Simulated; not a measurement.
# A basis-limit estimate, worked out

An elementary step of C$_{4}$H$_{11}$AlO, closed shell (C₄H₁₁AlO ([CH3][CH]([CH3])[Al]([CH3])[OH]) → CH₅AlO ([CH3][AlH][OH]) + C₃H₆ (C=CC); bonds formed: Al1–H5; bonds broken: Al1–C2, C4–H5). “Start” is the structure reached by relaxing down from the saddle towards the reactants; PBE0-D4/def2-TZVP structures. The saddle:

Al1  (0.458, 0.925, 0.516)
C2  (0.514, -0.686, -0.877)
C3  (-0.537, -1.743, -0.664)
C4  (0.264, 0.450, -1.660)
H5  (-0.097, 1.829, -0.782)
C6  (-0.969, 0.597, 1.811)
O7  (2.042, 1.483, 0.864)
H8  (1.555, -0.990, -0.800)
H9  (-0.414, -2.260, 0.290)
H10  (-0.510, -2.503, -1.453)
H11  (-1.541, -1.309, -0.665)
H12  (1.084, 0.970, -2.143)
H13  (-0.698, 0.582, -2.144)
H14  (-0.827, -0.350, 2.338)
H15  (-0.999, 1.393, 2.560)
H16  (-1.947, 0.563, 1.323)
H17  (2.622, 1.047, 1.484)
(Å)

Basis: def2-TZVPP and def2-QZVPP; cores frozen in the correlated methods.

Energies in eV:

| quantity | saddle | start |
| --- | --- | --- |
| Hartree–Fock, triple zeta (X = 3) | -12918.63632 | -12920.63226 |
| Hartree–Fock, quadruple zeta (X = 4) | -12919.14481 | -12921.13585 |
| MP2 correlation, X = 3 | -28.36157 | -28.13930 |
| MP2 correlation, X = 4 | -30.26506 | -30.04271 |
| CCSD(T) correlation, X = 3 | -31.07349 | -30.78735 |

(1) Work out the barrier at the basis limit: extrapolate Hartree–Fock as E(X) = E∞ + A exp(−7.88 √X) and the MP2 correlation as E(X) = E∞ + B X^−2.97 (the exponents that Neese and Valeev fitted for def2-TZVPP and QZVPP), then add CCSD(T) − MP2 in triple zeta.

T1 diagnostic: at most 0.014.

Answers

(1) Each step is linear, so take the differences first (saddle − start): Hartree–Fock 1.99594 (X = 3) and 1.99104 (X = 4); MP2 correlation -0.22227 and -0.22235; CCSD(T) correlation -0.28614.
Two points give E∞ = E(4) + w [E(4) − E(3)], with w = 1/(exp(7.88 (2 − √3)) − 1) = 0.1377 for Hartree–Fock and w = 1/((4/3)^2.97 − 1) = 0.7407 for the correlation.
Hartree–Fock: 1.99104 + 0.1377 × (-0.00490) = 1.9904 eV.
MP2 correlation: -0.22235 + 0.7407 × (-0.00008) = -0.2224 eV.
CCSD(T) − MP2: -0.28614 − (-0.22227) = -0.0639 eV.
Sum: 1.9904 + (-0.2224) + (-0.0639) = 1.7041 eV, or 39.30 kcal/mol. Plain CCSD(T) in triple zeta gives 1.7098 eV, so the larger basis shifts the result by -0.0057 eV.

Such eliminations are a main way in which metal alkyl precursors decompose in metal-organic vapour deposition.

Labels in which every atom is bracketed show which atoms are joined, not bond orders.

For scale, one of the runs: CCSD(T)/def2-TZVPP, 351 basis functions, launched by `dft run in.yaml --threads 2 --pin off --events-out ev --progress --plain --max-ram 32768MiB --backend cuda --devices 0, --max-vram 18GiB`. Time: 25 s of wall clock on 2 CPU threads of an AMD EPYC 7R13 and a share of one NVIDIA H100; the host was shared. Peak host memory: 0.85 GiB.
